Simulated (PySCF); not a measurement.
Compound: WCp(NCS)(CO)3, C₉H₅NO₃SW (singlet state).
Geometry (PBE0-D3(BJ)/def2-SVP, Å), atoms numbered from 1 in this order:
```
atom  x, y, z in Å
W1    -0.256    0.014   -0.407
C2    -1.130    0.725    1.606
C3     0.244    1.116    1.635
C4     1.023   -0.069    1.647
C5     0.163   -1.193    1.602
C6    -1.179   -0.706    1.583
H7    -1.986    1.396    1.653
H8     0.624    2.135    1.675
H9     2.111   -0.106    1.618
H10    0.471   -2.237    1.612
H11   -2.080   -1.317    1.609
N12    1.691    0.003   -1.155
C13    2.716   -0.005   -1.758
S14    4.114   -0.018   -2.525
C15   -0.291    1.652   -1.585
O16   -0.305    2.615   -2.202
C17   -2.152    0.045   -1.082
O18   -3.226    0.061   -1.489
C19   -0.326   -1.579   -1.645
O20   -0.363   -2.520   -2.294
```

Theory: PySCF 2.14.0, PBE0-D3(BJ)/def2-SVP geometry optimisation, gas phase, def2 core potentials past Kr.

(1) Which atoms are bound to W1, and at what distances?

(2) List the angles at W1, the widest 15.

(3) Describe the arrangement about W1 in numbers.

(4) What are the other bond lengths?

(5) Give some angles away from the centre.

(6) What are the rotational constants (commonest isotopes, rigid rotor)?

## Answers

(1) 9 atoms: C17 2.013 Å, C15 2.018 Å, C19 2.019 Å, N12 2.086 Å, C2 2.306 Å, C6 2.309 Å, C3 2.373 Å, C5 2.381 Å, C4 2.421 Å. The nearest atom not counted as bound is H7, at 3.02 Å (others tie with it).

(2) 
```
     angle  degrees  distance of the outer atoms (Å)
 C5–W1–C15    155.1                             4.30
 C3–W1–C19    154.3                             4.28
 C4–W1–C17    141.5                             4.19
 C2–W1–C19    139.9                             4.06
N12–W1–C17    139.4                             3.84
 C6–W1–C15    138.6                             4.05
 C6–W1–N12    132.9                             4.03
 C2–W1–N12    131.9                             4.01
 C4–W1–C15    122.2                             3.89
 C4–W1–C19    120.8                             3.87
 C3–W1–C17    118.7                             3.78
 C5–W1–C17    117.1                             3.75
C15–W1–C19    106.4                             3.23
 C6–W1–C19    105.6                             3.45
 C2–W1–C15    104.7                             3.43
```

(3) Angles from 34.3° to 155.1°. Some of the bound atoms are bonded to each other. The W–C distances aren't all alike: 2.013 to 2.421 Å.

(4) C2–C3, C2–C6, C5–C6 1.429 Å; C3–C4, C4–C5 1.417 Å; N12–C13 1.190 Å; C13–S14 1.594 Å; C15–O16, C19–O20 1.144 Å; C17–O18 1.148 Å. (A selection.)

(5) W1–C2–C3 74.8°, W1–C2–C6 72.0°, C3–C2–C6 107.9°, W1–C3–C2 69.7°, C3–C4–C5 109.2°, W1–C5–C4 74.4°, W1–N12–C13 170.6°, N12–C13–S14 178.3°, W1–C15–O16 176.8°, W1–C17–O18 178.8°.

(6) A = 635.5, B = 354.5, C = 324.4 MHz: an asymmetric top.

Charge 0, singlet. No frequency check.

Cost: the PBE0-D3(BJ)/def2-SVP geometry optimisation behind this (20 atoms in its input) took 5.7 min on 2 threads of Intel Xeon 6975P-C, with a peak memory of 2 GiB. The host was shared with other jobs.
